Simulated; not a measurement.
Reaction (redistribution): `C[O][Al]([O]C)[O]C` + `[SiH3][O][ZnH]` → `C[O][AlH][O]C` + `C[O][Zn][O][SiH3]`

Computed with an electronic-structure code on PBE0-D4/def2-TZVP structures; ΔE is electronic, products minus reactants. CCSD(T)/CBS is the MP2 limit (def2-TZVPP, def2-QZVPP) plus CCSD(T) − MP2 in def2-TZVPP, frozen cores. DFT in def2-TZVPP. B3LYP here is the variant with VWN-RPA as its local correlation; programs differ in this. HSE06 is defined as in plane-wave codes. Scalar relativity is left out up to krypton. One conformer a species, not always the lowest.

(1) Is it downhill or uphill in electronic energy at CCSD(T)/CBS, and by how much? (Estimate.)

(2) What do these levels give: BLYP-D4, r2SCANh-D4, HSE06-D4, ωB97X-V, PBE, revPBE, B3LYP, CAM-B3LYP, HF/def2-TZVPP, MP2/def2-TZVPP, HF/def2-QZVPP, MP2/def2-QZVPP? (Best estimate.)

Largest T1 diagnostic among the species: 0.016.

Results:

(1) Computed: Uphill: ΔE = +1.16 eV.

(2) Computed: BLYP-D4 1.19, r2SCANh-D4 1.26, HSE06-D4 1.21, ωB97X-V 1.19, PBE 1.13, revPBE 1.11, B3LYP 1.21, CAM-B3LYP 1.24, HF/def2-TZVPP 1.27, MP2/def2-TZVPP 1.21, HF/def2-QZVPP 1.23, MP2/def2-QZVPP 1.17 eV.

In def2-TZVPP, CCSD(T) changes the Hartree–Fock value by −0.06 eV (the triples alone add −0.02 eV) and MP2 by −0.06 eV. From PBE to PBE0 (25 % exact exchange), in def2-TZVPP and without D4, ΔE moves by +0.07 eV. Leaving LDA and LC-ωPBE aside and taking each functional with its dispersion term where it has one, the values, not all of them listed here, spread over 0.14 eV, from PBE-D4 to BHLYP-D4. LDA lies +0.06 eV from PBE without D4.

Wall times of runs on species here (7 to 16 atoms): BLYP-D4/def2-TZVPP single point (4 runs), 0.9 to 11 s each on 2 to 4 threads, plus one NVIDIA H100 GPU for 2 of the runs; PBE0-D4/def2-TZVP vibrational analysis (4 runs), 38 s to 3.6 min each on 2 to 4 threads, plus one NVIDIA H100 GPU for 2 of the runs. They ran on AMD EPYC 7R13 or Arm Neoverse V2 (where recorded). Some hosts and some GPUs were shared, and the program was a development build.
